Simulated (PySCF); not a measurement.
The PySCF input:
```python
from pyscf import gto, scf, cc

mol = gto.M(
    atom='''
Si   -0.00000000   -0.00000000   -0.10010527
H     0.00000000    0.00000000    1.40147376
''',
    basis='3-21g',
    charge=1,
    verbose=5,
    cart=True,
)

mf = scf.RHF(mol)
mf.kernel()

mycc = cc.CCSD(mf)
mycc.kernel()
et = mycc.ccsd_t()
print('E(CCSD(T)) = %.10f' % (mycc.e_tot + et))
```

Question: What SCF-reference Mulliken (on the basis functions themselves) charges in atom order does CCSD(T)/3-21G in PySCF give?

Answer: Si1 1.16, H2 -0.16

Question: Give the SCF-reference HOMO-LUMO gap at the level CCSD(T)/3-21G.

Answer: 10.71 eV

Question: What is the computed MP2 correlation energy (CCSD(T)/3-21G)?

Answer: -0.0389 Eh

Question: What SCF-reference HOMO energy does CCSD(T)/3-21G give?

Answer: -17.83 eV

Question: What number of basis functions does CCSD(T)/3-21G give?

Answer: 15

Question: What total energy does CCSD(T)/3-21G give?

Answer: -287.6879 Eh
